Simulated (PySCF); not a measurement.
Isomers of C5H5F3O, mass 138.029 u with the commonest isotopes. Computed with PBE0-D3(BJ)/def2-SVP geometry optimisation, gas phase (PySCF). One conformer each, none proved a minimum here; rigid rotors.

Question: Order these by out-of-plane moment Σ m c² = (Ia + Ib − Ic)/2, smallest first.
A. `[CH2:1]=[CH:2][O:3]/[CH:4]=[C:5](\[F:6])[CH:7]([F:8])[F:9]` with C1–C2–O3–C4 180°, C2–O3–C4–C5 180°, C4–C5–C7–F8 110°
B. `[O:1]=[C:2]1[CH2:3][CH:4]([C:5]([F:6])([F:7])[F:8])[CH2:9]1` with O1–C2–C3–C4 165°, C2–C3–C4–C5 131°, C3–C4–C9–C2 -11°, O1–C2–C9–C4 -165°
C. `[CH2:1]=[CH:2][O:3][C:4](=[CH2:5])[C:6]([F:7])([F:8])[F:9]` with C1–C2–O3–C4 -151°, C2–O3–C4–C5 20°

Answer: A (21.51 u·Å²), C (47.72 u·Å²), B (50.57 u·Å²).

Question: Order these by radius of gyration √(Σ m r²/M), smallest first.
A. `[O:1]=[C:2]1[CH2:3][CH:4]([C:5]([F:6])([F:7])[F:8])[CH2:9]1` with O1–C2–C3–C4 165°, C2–C3–C4–C5 131°, C3–C4–C9–C2 -11°, O1–C2–C9–C4 -165°
B. `[CH2:1]=[CH:2][O:3][C:4](=[CH2:5])[C:6]([F:7])([F:8])[F:9]` with C1–C2–O3–C4 -151°, C2–O3–C4–C5 20°
C. `[CH2:1]=[CH:2][O:3]/[CH:4]=[C:5](\[F:6])[CH:7]([F:8])[F:9]` with C1–C2–O3–C4 180°, C2–O3–C4–C5 180°, C4–C5–C7–F8 110°

Answer: A (2.068 Å), B (2.095 Å), C (2.404 Å).

Question: Order these by rotational constant C, largest first.
A. `[CH2:1]=[CH:2][O:3][C:4](=[CH2:5])[C:6]([F:7])([F:8])[F:9]` with C1–C2–O3–C4 -151°, C2–O3–C4–C5 20°
B. `[CH2:1]=[CH:2][O:3]/[CH:4]=[C:5](\[F:6])[CH:7]([F:8])[F:9]` with C1–C2–O3–C4 180°, C2–O3–C4–C5 180°, C4–C5–C7–F8 110°
C. `[O:1]=[C:2]1[CH2:3][CH:4]([C:5]([F:6])([F:7])[F:8])[CH2:9]1` with O1–C2–C3–C4 165°, C2–C3–C4–C5 131°, C3–C4–C9–C2 -11°, O1–C2–C9–C4 -165°

Answer: C (936.9 MHz), A (905.4 MHz), B (651.4 MHz).

```csv
SMILES,point group,Ia (u·Å²),Ib (u·Å²),Ic (u·Å²),κ,μa (D),μb (D),μc (D)
C=COC(=C)C(F)(F)F,C1,157.27,496.37,558.21,-0.90,1.96,1.77,0.26
O=C1CC(C(F)(F)F)C1,Cs,136.00,504.59,539.44,-0.95,0.66,0.01,1.06
C=CO/C=C(\F)C(F)F,C1,137.52,681.39,775.88,-0.94,1.17,1.50,0.90
```

Cost: 3 timed runs behind this (PBE0-D3(BJ)/def2-SVP geometry optimisation; inputs of 14 atoms) took 2.7 to 7.8 min of wall time each, on one thread of Arm Neoverse V2 or Intel Xeon at 2.7 GHz (where recorded). Some hosts were shared with other jobs.
